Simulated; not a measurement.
Reactions of Ge$_{4}$H$_{12}$Si (`[GeH3][GeH2][SiH2][GeH2][GeH3]`).

Program: an electronic-structure code. Geometries: PBE0-D4/def2-TZVP. ΔE: electronic, gas phase. CBS: MP2 limit from def2 TZ/QZ plus the TZ coupled-cluster correction, frozen cores. This one scheme is used for every species. Double bonds are as drawn, so ΔE can hold a change between cis and trans. DFT in def2-TZVPP. For Ge outer-core shells are correlated without core-valence functions, which leaves a few kJ/mol of doubt a bond. Scalar relativity is left out up to krypton. One conformer a species, not always the lowest.

| reaction | CCSD(T)/CBS(def2) (kJ/mol) |
| --- | --- |
| `[GeH3][GeH2][SiH2][GeH2][GeH3]` + `CO[SiH](C)[SiH3]` → `CO[SiH](C)[GeH3]` + `[SiH3][GeH2][SiH2][GeH2][GeH3]` | -5 |
| `[GeH3][GeH2][SiH2][GeH2][GeH3]` + `F[SiH2]Cl` → `F[SiH](Cl)[GeH3]` + `[GeH3][SiH2][GeH2][GeH3]` | 33 |
| `[GeH3][GeH2][SiH2][GeH2][GeH3]` + `N=C(N)[SiH3]` → `[SiH3][GeH2][SiH2][GeH2][GeH3]` + `N=[C](N)[GeH3]` | 22 |
| `[GeH3][GeH2][SiH2][GeH2][GeH3]` + `CN([SiH3])[SiH2]O` → `C[N]([GeH3])[SiH2]O` + `[SiH3][GeH2][SiH2][GeH2][GeH3]` | ? |
| `[GeH3][GeH2][SiH2][GeH2][GeH3]` + `O=CB[SiH3]` → `[SiH3][GeH2][SiH2][GeH2][GeH3]` + `O=C[BH][GeH3]` | ? |
| `[GeH3][GeH2][SiH2][GeH2][GeH3]` + `C/N=C\[SiH3]` → `C/N=[CH]\[GeH3]` + `[SiH3][GeH2][SiH2][GeH2][GeH3]` | ? |
| `[GeH3][GeH2][SiH2][GeH2][GeH3]` + `O[SiH](Cl)Cl` → `Cl[SiH](Cl)[O][GeH3]` + `[GeH3][SiH2][GeH2][GeH3]` | 0 |
| `[GeH3][GeH2][SiH2][GeH2][GeH3]` + `F[SiH2][GeH3]` → `[GeH3][SiH2][GeH2][SiH2][GeH2][GeH3]` + `[F][GeH3]` | 75 |
| `[GeH3][GeH2][SiH2][GeH2][GeH3]` + `NB(O)F` → `NB(F)[O][GeH3]` + `[GeH3][SiH2][GeH2][GeH3]` | 7 |

Question: Fill in the missing values. (Estimate.)

Answer: the program gave: `[GeH3][GeH2][SiH2][GeH2][GeH3]` + `CN([SiH3])[SiH2]O` → `C[N]([GeH3])[SiH2]O` + `[SiH3][GeH2][SiH2][GeH2][GeH3]`: +57.7 kJ/mol; `[GeH3][GeH2][SiH2][GeH2][GeH3]` + `O=CB[SiH3]` → `[SiH3][GeH2][SiH2][GeH2][GeH3]` + `O=C[BH][GeH3]`: +3.9 kJ/mol; `[GeH3][GeH2][SiH2][GeH2][GeH3]` + `C/N=C\[SiH3]` → `C/N=[CH]\[GeH3]` + `[SiH3][GeH2][SiH2][GeH2][GeH3]`: +19.3 kJ/mol.

Largest T1 diagnostic: 0.021, for `O=CB[SiH3]`.

Wall-clock times of runs on species here (5 to 20 atoms): PBE0-D4/def2-TZVPP single point (22 runs), 1.5 to 10 s each on 2 to 8 threads, plus one NVIDIA H100 GPU for 7 of the runs; PBE0-D4/def2-TZVP vibrational analysis (12 runs), 21 s to 5.2 min each on 2 to 8 threads, plus one NVIDIA H100 GPU for one of the runs. They ran on various AMD EPYC, Arm Neoverse and Intel Xeon processors (where recorded). Some hosts and some GPUs were shared with other jobs. The program was a development build.
